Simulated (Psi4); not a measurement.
The Psi4 input:
```
memory 2 GB

molecule {
0 1
  C    -0.18079014   -1.61580414    0.00036893
  C     0.56661727   -0.51823197   -0.00249564
  C     0.00984574    0.77832356    0.00014554
  H    -1.25731398   -1.56538366    0.00488629
  H     0.26122400   -2.59764951   -0.00171648
  H     1.64864793   -0.55402136   -0.00703253
  N    -0.43237074    1.83590426    0.00224997
}

set basis def2-svp
set freeze_core true
set mp2_type conv
set scf_type pk
set puream true
set d_convergence 1e-8

energy('mp2')
print_variables()
```

**Question.** Give the nuclear repulsion energy at the level MP2/def2-SVP (Psi4).

**Answer.** 90.9896 Eh

**Question.** Predict the total energy from MP2/def2-SVP.

**Answer.** -170.1746 Eh

**Question.** Give the number of basis functions at the level MP2/def2-SVP.

**Answer.** 71

**Question.** Estimate the MP2 correlation energy that MP2/def2-SVP returns for this input.

**Answer.** -0.5381 Eh
